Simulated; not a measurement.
`[CH3][SbH][CH2]S` → `C[CH](S)[SbH2]`  (isomerisation)

Computed with an electronic-structure code on PBE0-D4/def2-TZVP structures; ΔE is electronic, products minus reactants. CCSD(T)/CBS is the MP2 limit (def2-TZVPP, def2-QZVPP) plus CCSD(T) − MP2 in def2-TZVPP, frozen cores. DFT in def2-TZVPP. B3LYP here is the variant with VWN-RPA as its local correlation; programs differ in this. Elements past krypton have def2 core potentials. For Sb outer-core shells are correlated without core-valence functions, which leaves a few kJ/mol of doubt a bond. One conformer a species, not always the lowest.

Problem. Is it downhill or uphill in electronic energy at CCSD(T)/CBS, and by how much? (Best estimate.)

Solution. Computed: Uphill: ΔE = +24.9 kJ/mol.

Problem. What do these levels give: PBE-D4, PBE0-D4, B3LYP-D4, r2SCAN, B3LYP, CCSD(T)/def2-TZVPP? (Estimate.)

Solution. Computed: PBE-D4 22.7, PBE0-D4 21.7, B3LYP-D4 23.1, r2SCAN 23.1, B3LYP 24.8, CCSD(T)/def2-TZVPP 21.1 kJ/mol.

Largest T1 diagnostic among the species: 0.012.

Wall-clock times of runs on species here (11 atoms): PBE-D4/def2-TZVPP single point (2 runs), 2.4 to 2.9 s each; CCSD(T)/def2-TZVPP single point (2 runs), 3 to 3.2 min each. They ran on 4 threads of Arm Neoverse V2. The hosts were shared, and the program was a development build.
